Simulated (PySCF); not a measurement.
Several compounds and their computed core spectra got separated.

Computed, not measured: delta-SCF UKS SCAN, pcX-2 on the ionised atom, pcseg-1 elsewhere, spin-free X2C (PySCF). Geometries: PBE0-D3(BJ)/def2-SVP; isolated species, one conformer each.

Line lists (1s up to Mg, 2p3/2 beyond, nothing for Se; areas count atoms within a level, one atom standing for each set equivalent by bonding):
1. C 1s: 290.10 (area 1), 290.12 (area 1), 291.58 (area 1), 291.79 (area 1) eV
2. C 1s: 291.10 (area 2), 291.35 (area 1), 292.23 (area 1), 292.39 (area 1) eV; N 1s: 404.99 eV
3. B 1s: 194.11 eV; P 2p3/2: 135.34 (area 1), 138.39 (area 1) eV

Structures:
A. `P[BH2-][PH3+]`
B. `N#CCC1CC1`
C. `CC#CC[SeH]`

Task: Match each list to its structure.

Result: 
- 1 = C: no other candidate has this set of levels. C 1s: 290.10 alkyne carbon, 290.12 alkyne carbon, 291.58 propargylic carbon, 291.79 sp3 carbon bound to selenium.
- 2 = B: no other candidate has this set of levels. C 1s: 291.10 three-membered-ring carbon (×2), 291.35 three-membered-ring carbon, 292.23 nitrile carbon, 292.39 sp3 carbon next to a nitrile; N 1s: 404.99 nitrile nitrogen.
- 3 = A: no other candidate has this set of levels. B 1s: 194.11 four-coordinate boron; P 2p3/2: 135.34 three-coordinate phosphorus, 138.39 phosphorus bonded to B and 3 H.

The 2p values aren't plain energy differences: one relaxed spin-free 2p hole is combined with a matrix within the shell (ground-state 2p orbital-energy differences and spin–orbit coupling). 2p3/2, the mean of its two sublevels, lies a third of the splitting below the shell's mean and 2p1/2 two thirds above it; the statistical areas are 2:1.

Run times: 3 timed runs behind this (inputs of 10 to 13 atoms) needed 18 to 23 s of wall time each, on one thread of Intel Xeon 6975P-C or Intel Xeon Platinum 8488C (where recorded). Some hosts were shared with other jobs.
